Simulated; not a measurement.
Reactions of `OC[SiH2][SiH3]`.

Program: an electronic-structure code. Geometries: PBE0-D4/def2-TZVP. ΔE: electronic, gas phase. CBS: MP2 limit from def2 TZ/QZ plus the TZ coupled-cluster correction, frozen cores. This one scheme is used for every species. DFT in def2-TZVPP. Elements past krypton have def2 core potentials. For Br, Ge, In, Se, Te outer-core shells are correlated without core-valence functions, which leaves a few kJ/mol of doubt a bond. Scalar relativity is left out up to krypton. Each species was taken in one conformer, which may not be the lowest.

```csv
reaction,B2PLYP (eV),PBE-D4 (eV),r2SCAN-D4 (eV),CCSD/CBS(def2) (eV)
`OC[SiH2][SiH3]` + `O[SiH2]C(O)O` → `O[SiH2]C(O)[SiH3]` + `OC[SiH2]O`,-1.38,-1.12,-1.30,-1.43
`OC[SiH2][SiH3]` + H₂Te → `[SiH3][SiH2][TeH]` + CH₃OH,-0.84,-0.83,-0.84,-0.90
`OC[SiH2][SiH3]` + `N[SiH2]C(F)[TeH]` → `OC[SiH2][TeH]` + `N[SiH2]C(F)[SiH3]`,-0.75,-0.62,-0.71,-0.76
`OC[SiH2][SiH3]` + `[F][In]([F])[SeH]` → `OC[SiH2][SeH]` + `[F][In]([F])[SiH3]`,-0.10,-0.06,-0.08,-0.12
`OC[SiH2][SiH3]` + H₂O → `OC[SiH2]O` + SiH₄,-1.02,-0.72,-0.91,-0.95
`OC[SiH2][SiH3]` + `O[CH]1[S][GeH2]1` → `OC[SiH2]O` + `[SiH3][CH]1[S][GeH2]1`,-2.04,-1.67,-1.90,-2.13
`OC[SiH2][SiH3]` + `ClC1(Br)C[SiH2]1` → `OC[SiH2]Br` + `[SiH3]C1(Cl)C[SiH2]1`,-1.74,-1.55,-1.72,-1.82
`OC[SiH2][SiH3]` + `[OH][GeH2][SiH2][SiH3]` → `[SiH3][SiH2][GeH2][SiH2][SiH3]` + `OCO`,0.12,-0.06,0.02,0.04
`OC[SiH2][SiH3]` + `[CH2]1[NH][AlH]1` → `[SiH3][SiH2][N]1[CH2][AlH]1` + CH₃OH,-0.92,-0.79,-0.87,-0.93
`OC[SiH2][SiH3]` + `C=C=CC` → `C=C=C[SiH2][SiH3]` + `CCO`,-0.39,-0.33,-0.39,-0.39
```

Problem. Give the CCSD(T)/CBS values in the same order. (An estimate is asked.)

Solution. The program gave: -1.41, -0.90, -0.72, -0.11, -0.92, -2.10, -1.79, 0.03, -0.92, -0.39 eV.

Largest T1 diagnostic: 0.016, for `[F][In]([F])[SiH3]`.

Wall-clock times of runs on species here (3 to 17 atoms): PBE-D4/def2-TZVPP single point (28 runs), 0.25 to 6 s each on 2 to 4 threads, plus one NVIDIA H100 GPU for one of the runs; CCSD(T)/def2-TZVPP single point (28 runs), 0.3 s to 4.7 min each on 2 to 4 threads, plus one NVIDIA H100 GPU for 4 of the runs. They ran on various AMD EPYC, Arm Neoverse and Intel Xeon processors (where recorded). Some hosts and some GPUs were shared, so the times are rough. The program was a development build.
